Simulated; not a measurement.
**Reading a saddle point**

A first-order saddle point of SiNH$_{3}$Cl$_{2}$, singlet, PBE0-D4/def2-TZVP, with one imaginary mode of 1549i cm⁻¹:

```json
{"atom": "Si1", "x (Å)": "-0.4756", "y (Å)": "-0.8573", "z (Å)": "-0.0249"}
{"atom": "Cl2", "x (Å)": "1.0670", "y (Å)": "-2.1348", "z (Å)": "-0.5690"}
{"atom": "Cl3", "x (Å)": "-1.4685", "y (Å)": "-0.3458", "z (Å)": "-1.7712"}
{"atom": "H4", "x (Å)": "-0.7301", "y (Å)": "0.1889", "z (Å)": "1.1871"}
{"atom": "N5", "x (Å)": "0.2772", "y (Å)": "0.7740", "z (Å)": "0.3989"}
{"atom": "H6", "x (Å)": "1.1169", "y (Å)": "0.7732", "z (Å)": "0.9673"}
{"atom": "H7", "x (Å)": "0.2130", "y (Å)": "1.6016", "z (Å)": "-0.1882"}
```

Computed with an electronic-structure code (basis: def2-TZVPP and def2-QZVPP); correlated methods freeze the cores. Extrapolation: Hartree–Fock as exp(−7.88 √X), correlation as X^−2.97.

(1) Which contacts change along the imaginary mode, and what lies on either side? (Judge from chemistry; the calculation decides.)

(2) Which side is lower, and how far does the saddle lie above each? (Judge from chemistry; the value comes from the calculation.)

The T1 diagnostic stays at or below 0.013. The restricted Hartree–Fock reference is unstable towards an unrestricted one at one or more of these structures.

Results:

(1) Computed: The step is SiCl₂ + NH₃ → SiNH₃Cl₂ ([NH2][SiH]([Cl])[Cl]), with the molecules in contact on both sides. Shortening one way: Si1–H4, Si1–N5; lengthening the same way: H4–N5.
```
  pair  one side (Å)  saddle (Å)  other side (Å)
Si1–H4          2.58        1.62            1.47
Si1–N5          2.04        1.85            1.69
 H4–N5          1.02        1.41            2.60
```

(2) By the calculation: The side with Si1–H4, Si1–N5 short is lower by 27.98 kcal/mol; the saddle lies 73.55 kcal/mol above it and 45.57 kcal/mol above the other (CCSD(T) at an estimated basis limit (MP2 extrapolated from triple and quadruple zeta, plus CCSD(T) − MP2 in triple zeta); electronic energies).

Losses and insertions of silylenes and their heavier kin drive the gas-phase chemistry of silicon and germanium vapour deposition.

Labels in which every atom is bracketed show which atoms are joined, not bond orders.

For scale, one of the runs: CCSD(T)/def2-TZVPP, 199 basis functions, launched by `dft run in.yaml --threads 4 --pin off --events-out ev --progress --plain --max-ram 9574MiB`. Time: 43 s of wall clock on 4 CPU threads of an Arm Neoverse V1; the host was shared. Peak host memory: 2.2 GiB.
